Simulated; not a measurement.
Cl5Nb, charge +2, triplet, at a GFN2-xTB geometry of the parent state (such geometries of metal compounds can be far from the true shape) (the multiplicity is a formal guess) (core potentials on Nb); BLYP/def2-SVP.

Here is a job for the program.
Input:
```yaml
crystal:
  periodic: [false, false, false]
  atoms:
    - {symbol: Nb, position_ang: [0.02729002, 0.16592046, -0.13871072]}
    - {symbol: Cl, position_ang: [1.97824464, -0.18680081, -1.05168105]}
    - {symbol: Cl, position_ang: [0.62431961, -1.30473457, 1.84570697]}
    - {symbol: Cl, position_ang: [-1.22195116, 0.76817675, -1.85553039]}
    - {symbol: Cl, position_ang: [-1.47094980, -1.62636147, 0.27666815]}
    - {symbol: Cl, position_ang: [0.02451960, 1.94955898, 1.11937393]}
basis:
  gaussian:
    orbitals: def2-SVP
hamiltonian:
  xc: blyp
total_charge: 2
magnetization: {spin_polarized: false, initial_magnetization: 2}
```

Question: What does the program print? Leave out banner, timings and long lists.

Answer: 
```
Functional definition: BLYP
1252 factors; their error is unknown
mean field evaluation 1: about -64118.6287 eV, gradient 5.1e1 eV
mean field evaluation 2: about -64072.0492 eV, gradient 1.1e2 eV
mean field evaluation 4: about -64119.5895 eV, gradient 3.7e1 eV
mean field evaluation 8: about -64122.1405 eV, gradient 2.6e1 eV
mean field evaluation 16: about -64125.5564 eV, gradient 2.8e-2 eV
mean field evaluation 32: about -64051.9359 eV, gradient 2.1e2 eV
mean field evaluation 64: about -64125.5027 eV, gradient 4.9e-1 eV
mean field evaluation 96: about -64125.2617 eV, gradient 6.6e-2 eV
mean field evaluation 128: about -64116.9856 eV, gradient 3.3e1 eV
mean field evaluation 160: about -64122.1049 eV, gradient 1.0e1 eV
mean field evaluation 192: about -64125.3076 eV, gradient 1.1e0 eV
mean field -64125.55637495 eV, -2356.5707309160 hartree, gradient 4.2e-6 eV, S^2 2.000000; 10 other end points of the search recorded, 0 dependent functions left out
reference -64125.55678784 eV, -2356.5707460895 hartree; 49, 47 occupied and 72, 74 virtual orbitals, 1252 factors
Total energy: -64125.55678784 eV, -2356.5707460895 hartree
```
